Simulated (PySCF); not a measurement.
**C2H9FGeOSi**

The system: C2H9FGeOSi, a small molecule; neutral, singlet. The structure, one conformer, was relaxed in the gas phase by PBE0-D3(BJ)/def2-SVP. No frequency run checks that it is a minimum.

SMILES: CC[SiH](F)[O][GeH3]

```xyz
15

Si    0.033   -1.412    0.172
O     1.359   -0.487    0.468
Ge    2.276    0.773   -0.397
F     0.374   -2.454   -1.033
C    -1.427   -0.393   -0.382
C    -1.880    0.656    0.630
H    -0.234   -2.215    1.392
H     3.763    0.439   -0.215
H     1.871    0.756   -1.883
H     1.917    2.120    0.251
H    -2.249   -1.092   -0.618
H    -1.159    0.079   -1.344
H    -1.071    1.364    0.871
H    -2.196    0.194    1.579
H    -2.731    1.245    0.255
```
Atoms count from 1 in this order.

Shieldings: GIAO PBE0/pcSseg-1. Shifts are against computed references at the same level: C TMS (σ 184.4 ppm), H TMS (σ 31.27 ppm), Si TMS (σ 352.0 ppm). Core levels by delta-SCF with SCAN, pcX-2 on the ionised atom and pcseg-1 elsewhere, spin-free X2C (2p3/2 is the spin-free 2p value less a third of a first-order spin-orbit splitting); from the vacuum level, for chosen atoms.

(1) Give the shieldings and core levels atom by atom.

(2) Which of C5, C6 holds its core electrons tightest, and by how much against the loosest?

(3) By CAM-B3LYP/def2-SVPD (TDDFT singlets, Tamm-Dancoff triplets, ionisation by delta-SCF), where does absorption start, and what does vertical ionisation take?

Results:

(1) 
```json
{"atoms": "Si1", "bonded to": "1 C + 1 F + 1 O + 1 H", "σ (ppm)": "357.8", "δ (ppm)": "-5.9", "core level (eV)": "2p3/2 107.79"}
{"atoms": "O2", "bonded to": "1 Ge + 1 Si", "σ (ppm)": "299.5", "δ (ppm)": "-", "core level (eV)": "1s 537.54"}
{"atoms": "Ge3", "bonded to": "1 O + 3 H", "σ (ppm)": "1420.6", "δ (ppm)": "-", "core level (eV)": "-"}
{"atoms": "F4", "bonded to": "1 Si", "σ (ppm)": "326.0", "δ (ppm)": "-", "core level (eV)": "1s 691.89"}
{"atoms": "C5", "bonded to": "1 C + 1 Si + 2 H", "σ (ppm)": "174.6", "δ (ppm)": "9.8", "core level (eV)": "1s 290.36"}
{"atoms": "C6", "bonded to": "1 C + 3 H", "σ (ppm)": "178.0", "δ (ppm)": "6.5", "core level (eV)": "1s 290.90"}
{"atoms": "H7", "bonded to": "1 Si", "σ (ppm)": "26.42", "δ (ppm)": "4.84", "core level (eV)": "-"}
{"atoms": "H8 H9 H10", "bonded to": "1 Ge", "σ (ppm)": "26.03", "δ (ppm)": "5.23", "core level (eV)": "-"}
{"atoms": "H11", "bonded to": "1 C", "σ (ppm)": "30.80", "δ (ppm)": "0.47", "core level (eV)": "-"}
{"atoms": "H12", "bonded to": "1 C", "σ (ppm)": "30.63", "δ (ppm)": "0.63", "core level (eV)": "-"}
{"atoms": "H13 H14 H15", "bonded to": "1 C", "σ (ppm)": "30.31", "δ (ppm)": "0.96", "core level (eV)": "-"}
```

Values are those of this one static structure, with the three H of a rotating XH3 group averaged; atoms that internal rotation interchanges would show their mean in an NMR spectrum.

(2) C6 (bonded to 1 C + 3 H), by 0.54 eV over C5 (bonded to 1 C + 1 Si + 2 H).

(3) The lowest singlet lies at 7.30 eV (f 0.008), the strongest of the first 6 at 8.29 eV (f 0.065), the lowest triplet at 6.94 eV; vertical ionisation takes 10.38 eV.

Shieldings and excitations lack spin-orbit coupling, which matters at and next to atoms heavier than Zn.

Time and hardware: 3 timed runs behind this (inputs of 15 atoms) took 23 s to 2 min of wall time each, on one thread of AMD EPYC 9R45. Among them: PBE0/pcSseg-1 NMR shielding, 23 s; TDDFT CAM-B3LYP/def2-SVPD, 2 min. Each time covers all that its run computed. The hosts were shared, so the times are rough.
